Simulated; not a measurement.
Results of a calculation; reference values are marked as such.
Species: Pm2+. Configuration: [Xe] 4f5 (the NIST ground configuration). Code: a radial shooting solver on a logarithmic mesh with Libxc functionals. Model: scalar-relativistic Kohn-Sham, exchange-only PBE, spin-polarised, spherical densities, finite nucleus; open shells are filled with parallel spins first (spin-orbit coupling, left out, can overturn this in heavy ions); Fermi nuclear charge, rms radius 4.962 fm.

Normalised radial functions P(r) = r R(r), r in bohr:

| r | 5s up | 5p up | 5p down |
|---|---|---|---|
| 0.001111 | 0.0420 | 0.0010 | 0.0009 |
| 0.001506 | 0.0537 | 0.0016 | 0.0016 |
| 0.002041 | 0.0680 | 0.0027 | 0.0027 |
| 0.002745 | 0.0844 | 0.0046 | 0.0044 |
| 0.00372 | 0.1034 | 0.0077 | 0.0074 |
| 0.005041 | 0.1234 | 0.0129 | 0.0125 |
| 0.006832 | 0.1416 | 0.0214 | 0.0206 |
| 0.00926 | 0.1530 | 0.0349 | 0.0337 |
| 0.01255 | 0.1501 | 0.0557 | 0.0538 |
| 0.01701 | 0.1231 | 0.0857 | 0.0828 |
| 0.02305 | 0.0624 | 0.1253 | 0.1211 |
| 0.03099 | -0.0312 | 0.1687 | 0.1630 |
| 0.042 | -0.1465 | 0.2043 | 0.1973 |
| 0.05692 | -0.2349 | 0.2035 | 0.1966 |
| 0.07714 | -0.2234 | 0.1320 | 0.1275 |
| 0.1046 | -0.0585 | -0.0251 | -0.0243 |
| 0.1417 | 0.2059 | -0.2167 | -0.2094 |
| 0.192 | 0.3597 | -0.3041 | -0.2937 |
| 0.2603 | 0.1741 | -0.1444 | -0.1393 |
| 0.3499 | -0.2693 | 0.2063 | 0.1996 |
| 0.4742 | -0.5327 | 0.4558 | 0.4408 |
| 0.6427 | -0.1946 | 0.2668 | 0.2596 |
| 0.871 | 0.5176 | -0.2918 | -0.2790 |
| 1.18 | 0.9681 | -0.7856 | -0.7625 |
| 1.6 | 0.8612 | -0.8758 | -0.8690 |
| 2.168 | 0.4614 | -0.6103 | -0.6249 |
| 2.939 | 0.1498 | -0.2796 | -0.2992 |
| 3.951 | 0.0285 | -0.0832 | -0.0940 |
| 5.354 | 0.0024 | -0.0129 | -0.0156 |
| 7.257 | 0.0001 | -0.0009 | -0.0012 |
| 9.835 | 0.0000 | 0.0000 | 0.0000 |

5s up: eigenvalue -54.816 eV, 4 radial nodes at r = 0.0284, 0.112, 0.295, 0.702 bohr, <r> = 1.43 bohr, 90 % of the charge inside 2.06 bohr. 5p up: eigenvalue -35.357 eV, 3 radial nodes at r = 0.100, 0.297, 0.752 bohr, <r> = 1.67 bohr, 90 % of the charge inside 2.45 bohr. 5p down: eigenvalue -33.344 eV, 3 radial nodes at r = 0.100, 0.297, 0.753 bohr, <r> = 1.71 bohr, 90 % of the charge inside 2.52 bohr.

Timing: the calculation behind this took 0.3 s of wall time on one thread (processor not recorded).
